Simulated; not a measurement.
Complexes of Tc with 0 d electrons: binding per atom (eV) at several levels, gas phase, relaxed structures. Core potentials for Tc in the def2 sets, no spin–orbit coupling. Binding counts from free atoms in the multiplicity of their measured ground term, without zero-point energy. Names give formal oxidation states. The structures are stationary points that may keep the symmetry of their start. Remarks come from the PBE and PBE0 runs and from stability tests at other levels; not every state was tested.

```tsv
species	state	geometry	PBE-D4/def2-SVP	PBE-D4/def2-TZVP	PBE0-D4/def2-SVP	PBE0-D4/def2-TZVP	remarks
TcO3(OH) (TcO4H)	singlet	PBE0-D4/def2-SVP	4.87	4.82	4.21	4.20	restricted SCF unstable in HF
TcO3Cl (TcClO3)	singlet	r2SCAN-D4/def2-SVP	4.84	4.78	4.08	4.07	restricted SCF unstable in HF
TcO3(NH2) (TcNO3H2)	singlet	PBE-D4/def2-SVP	4.58	4.54	4.00	3.99	restricted SCF unstable in HF
TcO3F	singlet	r2SCAN-D4/def2-SVP	5.12	5.04	4.31	4.28	restricted SCF unstable in HF
TcO3Br (TcBrO3)	singlet	r2SCAN-D4/def2-SVP	4.75	4.69	3.99	3.98	restricted SCF unstable in HF
TcO3H	singlet	PBE-D4/def2-TZVP	4.66	4.60	3.94	3.93	restricted SCF unstable in HF
TcO3(CH3) (CH3O3Tc)	singlet	B3LYP-D4/def2-SVP	4.61	4.56	4.15	4.13	restricted SCF unstable in HF
```

(1) Estimate the column for r2SCAN-D4/def2-TZVP.

(1) TcO3(OH) (TcO4H) 4.48; TcO3Cl (TcClO3) 4.40; TcO3(NH2) (TcNO3H2) 4.21; TcO3F 4.63; TcO3Br (TcBrO3) 4.31; TcO3H 4.23; TcO3(CH3) (CH3O3Tc) 4.31.

Timing: 84 timed runs behind this (inputs of 5 to 8 atoms) took 0.4 to 49 s of wall time each (median 4.9 s), on 2 to 4 threads of various Arm Neoverse and Intel Xeon processors. For example: PBE-D4/def2-SVP single point (7 runs, 5 to 8 atoms), 0.4 to 2 s each on 2 to 4 threads; PBE0-D4/def2-SVP relaxation (6 atoms), 26 s on 4 threads. Each time covers all that its run computed. The hosts were shared, so the times are rough. The program was a development build.
